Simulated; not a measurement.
All-electron atom: Ts I in [Rn] 5f14 6d10 7s2 7p3 7d2 (a chosen configuration; the ground configuration is not known). Calculated with a radial shooting solver on a logarithmic mesh with Libxc functionals: Dirac Kohn-Sham, PBEsol, spin-unpolarised, spherical densities, point nucleus; open shells are shared between the two j in proportion to 2j + 1.

Normalised radial functions P(r) = r R(r) (large component), r in bohr:

```
   r/bohr * 6d5/2, o 7p3/2 (the largest magnitude, 0.978, reaches the edge; | marks zero, & curves that meet)
 0.002817                             &
   0.0047                             *o
 0.007842                             *o
  0.01309                             |*o
  0.02184                             | &
  0.03644                             |o   *
  0.06129                           o |       *
   0.1023                           o |  *
   0.1706                    *        |   o
   0.2847                             &
   0.4751                        o    |             *
   0.7928                 *           |        o
    1.323  *                         o|
    2.207          o       *          |
    3.683                o           *|
    6.146                          o  *
    10.34                             &
    17.25                             &
```

6d5/2: eigenvalue -34.917 eV, 3 radial nodes at r = 0.115, 0.288, 0.660 bohr, <r> = 1.39 bohr, 90 % of the charge inside 2.02 bohr. 7p3/2: eigenvalue -9.504 eV, 5 radial nodes at r = 0.0459, 0.127, 0.279, 0.576, 1.28 bohr, <r> = 2.84 bohr, 90 % of the charge inside 4.15 bohr.

Cost: the calculation behind this took 0.26 s (wall time) on one thread (processor not recorded).
